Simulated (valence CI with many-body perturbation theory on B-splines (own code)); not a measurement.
Level structure of Es³⁴⁺

Calculated by valence CI with perturbative core correlation (CI+MBPT): five valence electrons over a frozen Dirac-Fock core [Kr] 4d10 4f14, a basis of 9 s, 9 p, 8 d, 6 f, 3 g, 1 h functions for each j, with the one-electron correlation potential Σ1 (screened to all orders), the two-electron term Σ2, the three-electron term Σ3, Breit, model QED; selected single and double excitations, second order for the rest, scaled by the run's own slope (own B-spline code, finite nucleus).

The last digits are not significant, and no measured levels were compared; by estimate large intervals hold to a few tenths of a per cent, small ones and those within an open d or f shell to about a per cent. The list stops below the first excitations out of the core.

Levels 1 to 10 of 10, with energies above the lowest level, (5s^2 5p1/2^2 5p3/2) J=3/2. "Leading %" is the weight of the configuration and term that name the level; weights of strongly mixed levels are sums over their largest components and can fall short, so below about 35 % the name and the second component can differ from the true leading terms, or belong to a minority configuration. In the jj column 3d3/2^4 stands for four electrons in 3d with j = 3/2. Lifetimes count E1, E2, E3, M1 and M2 decay at the calculated energies, and are blank where another channel may lead or the interval is too uncertain; long ones can be off by a factor of two.

```
No.  Configuration  Term    J  E (eV)  Leading %  Lifetime    Second component                  Leading jj
  1        5s2.5p3   2P°  3/2    0.00         48              27 % 5s2.5p3 2D°  5s^2 5p1/2^2 5p3/2 (100 %)
  2        5s2.5p3   4S°  3/2  109.84         55   78.8 ns    44 % 5s2.5p3 2D°   5s^2 5p1/2 5p3/2^2 (99 %)
  3        5s2.5p3   2D°  5/2  113.57         99    226 ns                       5s^2 5p1/2 5p3/2^2 (99 %)
  4        5s2.5p3   2P°  1/2  118.43         99    111 ns                       5s^2 5p1/2 5p3/2^2 (99 %)
  5     5s2.5p2.5d    2D  3/2  126.53         41   34.2 ps  34 % 5s2.5p2.5d 4F   5s^2 5p1/2^2 5d3/2 (99 %)
  6     5s2.5p2.5d    2D  5/2  151.42         33   2.94 ps  20 % 5s2.5p2.5d 4D   5s^2 5p1/2^2 5d5/2 (97 %)
  7         5s.5p4    4P  5/2  192.21         68   3.97 ps      28 % 5s.5p4 2D   5s 5p1/2^2 5p3/2^2 (96 %)
  8         5s.5p4    2S  1/2  202.55         61   2.07 ps      26 % 5s.5p4 4P   5s 5p1/2^2 5p3/2^2 (95 %)
  9         5s.5p4    2P  3/2  203.50         45   1.02 ps      34 % 5s.5p4 2D   5s 5p1/2^2 5p3/2^2 (93 %)
 10        5s2.5p3   2P°  3/2  229.00         51   26.2 ns    28 % 5s2.5p3 2D°         5s^2 5p3/2^3 (99 %)
```

The ionisation energy to 5s2.5p2 3P_0 of the next ion comes out as 1169.8 eV (NIST: 1180 ± 60 eV (theoretical)). All 10 levels together are meant to be complete up to 232.59 eV.

The run behind this needed 2.1 min of wall time on one thread of Arm Neoverse V1. The host was shared, so the time is rough.
